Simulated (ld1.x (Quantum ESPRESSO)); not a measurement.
# PBE TM dataset for Am (Z = 95), scalar-relativistic all-electron reference.

* Element: americium (Am)
* Generator: ld1.x (Quantum ESPRESSO) 7.5
* Type: norm-conserving Troullier–Martins (Kleinman–Bylander form)
* Functional: PBE
* Relativity: scalar-relativistic
* Frozen core: [Xe] 4f14 5d10 5f7
* Valence charge: 10
* Reference configuration: 6s2 6p6 6d1 7s1 7p0
* Partial waves: 6p (bound): rc 1.80 bohr; 6d (bound): rc 4.10 bohr; 6f channel at 0.15 Ry: rc 3.20 bohr; 6s (bound): rc 2.10 bohr
* Local potential: the s channel
* Core correction: Bessel-smoothed model core inside 0.95 bohr

Occupied shells without a wave of their own: 7s. They enter only through the test configuration that unscreens the potential, and ld1.x also counts them in the model core charge.

All-electron outer shells of the reference configuration (PBE, scalar-relativistic, ld1.x):

```json
{"shell": "5d", "level (eV)": "-110.79", "outermost node (bohr)": "0.41", "outermost maximum (bohr)": "0.75"}
{"shell": "6s", "level (eV)": "-50.38", "outermost node (bohr)": "0.73", "outermost maximum (bohr)": "1.26"}
{"shell": "6p", "level (eV)": "-22.46", "outermost node (bohr)": "0.83", "outermost maximum (bohr)": "1.52"}
{"shell": "7s", "level (eV)": "-3.76", "outermost node (bohr)": "1.66", "outermost maximum (bohr)": "3.43"}
{"shell": "5f", "level (eV)": "-2.14", "outermost node (bohr)": "0.41", "outermost maximum (bohr)": "0.96"}
{"shell": "6d", "level (eV)": "-1.02", "outermost node (bohr)": "1.01", "outermost maximum (bohr)": "2.48"}
{"shell": "7p", "level (eV)": "-0.96", "outermost node (bohr)": "2.16", "outermost maximum (bohr)": "5.32"}
```

Calculated quality:

```
Cutoffs needed      : 50 Ry and 70 Ry (the cutoffs (Ry, on a coarse ladder) from which the occupation-weighted sum of valence levels, in a spherical-Bessel basis at the reference potential, stays within 10 and 1 mRy of its value at 400 Ry)
Ghost test          : ghost state, extra bound levels that the all-electron valence spectrum of the same l lacks: f at -5.6 eV; a true bound ghost makes a file unfit for plane-wave use (spherical-Bessel basis up to 400 Ry, 20 bohr box)
Configuration tests : 1 of 7 tests not solved or not reliable; not counted: 6s2 6p6 6d0 7s2 7p0 (pseudo-atom not self-consistent, printed error -793 eV)
```

Note: ghost state, extra bound levels that the all-electron valence spectrum of the same l lacks: f at -5.6 eV. A true bound ghost makes a file unfit for plane-wave use. The potential misses its own reference levels by up to 0.9 eV. ld1.x takes every shell without a wave as core, so the model core holds the 7s electrons as well and exchange and correlation see them twice. This cancels in the reference configuration, but the file is broken for other ones, and its errors say nothing about a proper core correction.

Generation and tests took about 4.1 s on one core of a shared server CPU.
